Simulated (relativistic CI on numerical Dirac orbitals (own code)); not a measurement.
## Bk29+: computed level list

Method of calculation: Dirac-Coulomb-Breit CI, separate exchange-only KLI orbitals for each configuration, model QED, unscaled Slater integrals (own radial code, finite nucleus).

Configuration list (outside the closed core [Kr] 4d10 4f14): 5s²5p⁶, 5s²5p⁵5d, 5s5p⁶5d, 5s²5p⁵5f, 5s²5p⁵5g, 5s5p⁶5f, 5s²5p⁵6s, 5s5p⁶5g, 5s²5p⁵6p, 5p⁶5d², 5p⁵5d³, 5p⁵5d²5f, 5p⁵5d²5g, 5p⁵5d²6s. Double excitations out of closed p, d and f shells are left out; levels of such configurations are missing from the list, as are those of other unlisted configurations, and high levels can miss mixing partners. These lack a partner that the ground configuration has and come out too high: 5s²5p⁵6p.

```tsv
No.	Configuration	Term	J	E (eV)	%	Landé g	Lifetime (s)
1	5s²5p⁶	¹S	0	0.000	100		
2	5s²5p⁵5d	³P°	0	112.216	100		
3	5s²5p⁵5d	³P°	1	115.596	72	1.218	2.18e-10
4	5s²5p⁵5d	³F°	3	117.458	57	1.071	2.58e-02
5	5s²5p⁵5d	³D°	2	118.378	54	1.081	7.56e-03
6	5s²5p⁵5d	³F°	4	131.369	100	1.248	6.22e-05
7	5s²5p⁵5d	¹D°	2	133.172	48	1.199	2.75e-05
8	5s²5p⁵5d	³D°	3	136.847	69	1.229	2.79e-05
9	5s²5p⁵5d	¹P°	1	149.256	49	0.920	9.98e-13
10	5s²5p⁵5d	³F°	2	210.894	73	0.768	1.12e-07
11	5s²5p⁵5d	¹P°	1	224.350	50	0.855	3.40e-13
12	5s²5p⁵5d	³P°	2	228.039	44	1.274	1.10e-07
13	5s²5p⁵5d	³F°	3	229.549	42	1.109	1.07e-07
14	5s²5p⁵5f	³D	1	275.700	81	0.497	3.52e-12
15	5s²5p⁵5f	³D	2	279.811	65	1.068	2.28e-12
16	5s²5p⁵5f	³G	4	284.068	57	1.039	1.08e-12
17	5s²5p⁵5f	³F	3	285.219	57	1.123	1.29e-12
18	5s²5p⁵5f	³G	5	286.208	100	1.198	1.29e-12
19	5s²5p⁵5f	¹F	3	287.291	61	1.030	1.34e-12
20	5s²5p⁵5f	³F	4	290.739	68	1.171	1.25e-12
21	5s²5p⁵5f	¹D	2	293.209	57	0.885	1.28e-12
22	5s5p⁶5d	³D	1	302.298	81	0.497	3.97e-13
23	5s5p⁶5d	³D	2	302.679	55	1.103	5.40e-13
24	5s²5p⁵6s	³P°	2	307.552	100	1.498	6.55e-09
25	5s²5p⁵6s	¹P°	1	309.081	66	1.168	6.52e-13
26	5s5p⁶5d	³D	3	314.892	92	1.312	5.56e-13
27	5s5p⁶5d	¹D	2	319.439	70	1.045	5.77e-13
28	5s²5p⁵6p	³P	1	344.493	48	1.532	8.98e-13
29	5s²5p⁵6p	³D	2	345.114	51	1.161	8.93e-13
30	5s²5p⁵5f	³G	3	378.863	72	0.825	1.06e-12
```

Energies count from the lowest computed level; ° marks odd parity; lifetimes are radiative, by E1, M1, E2, M2, E3 decay to levels of this space only; some are left blank where a channel outside the calculation adds to the decay or the decay crosses a small, uncertain gap.

The mean weight of the leading LS term, summed over parents, in these 30 levels is 68 %, and that of the leading jj configuration (from the same eigenvectors) 92 %, so jj coupling describes them better and the LS labels are nominal.

At this charge energies of transitions that change n are usually good to better than 1 %, and those within a shell (Δn = 0) to a few per cent.

LS names give the leading component of a level, which can be under half, so a name can repeat, a term be missing and a line seem to break the LS rules.

Timing: the run behind this needed 1.1 s of wall time on one thread of Intel Xeon 6975P-C (Granite Rapids). The host was shared with other jobs.
